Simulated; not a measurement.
Fractional charge and spin in the 6s shell of plutonium: the spin-up occupation runs from 0 to 1 and the spin-down occupation from 0 to 1; the fullest corner is Pu3+, [Xe] 4f14 5d10 5f(up 2.5, down 2.5) 6p6 6s(up 1, down 1). Method: scalar-relativistic Kohn-Sham, BLYP, spin-polarised, spherical densities, point nucleus; computed with a radial shooting solver on a logarithmic mesh with Libxc functionals. Energy (eV) minus the two flat planes that join the four corners (they meet along the diagonal where the two added fractions sum to one electron); zero is where a piecewise linear energy would lie.

down \ up,0,0.25,0.5,0.75,1
0,0.000,-1.332,-1.771,-1.324,0.000
0.25,-1.332,-1.719,-1.222,0.151,-1.271
0.5,-1.771,-1.222,0.202,-1.172,-1.688
0.75,-1.324,0.151,-1.172,-1.639,-1.261
1,0.000,-1.271,-1.688,-1.261,0.000

Corners above the fullest one (they belong to Pu4+ and the next ion): (up 1, down 0) 81.833 eV, (up 0, down 1) 81.833 eV, (up 0, down 0) 178.32 eV. With half an added electron in each spin the energy lies 0.202 eV from the planes, and with half an added electron in spin up alone -1.771 eV. The planes are only a guide here: the flat-plane condition holds for ground states with one frontier orbital, while this shell lies below other occupied shells, so the corners above the fullest one are inner-hole states and not the ground states of those ions.

Run times: 15 timed runs behind this took 0.38 to 4 s of wall time each (median 0.39 s), on one thread (processor not recorded).
